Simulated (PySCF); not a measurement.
BH2Cl, SMILES BCl. Geometry optimised at B3LYP-D3(BJ)/def2-TZVP.

Task: Give the equilibrium geometry at B3LYP-D3(BJ)/def2-TZVP (PySCF confirms it by a frequency run) as Cartesian coordinates in Å, and its point group. (Estimate from the structure and the level; the computed values follow.)

Result: point group C2v.
```xyz
4

B      0.0000     0.0000     1.1875
H      0.0000    -1.0456     1.7459
H      0.0000     1.0456     1.7459
Cl     0.0000     0.0000    -0.5547
```
Charge 0, spin multiplicity 1.
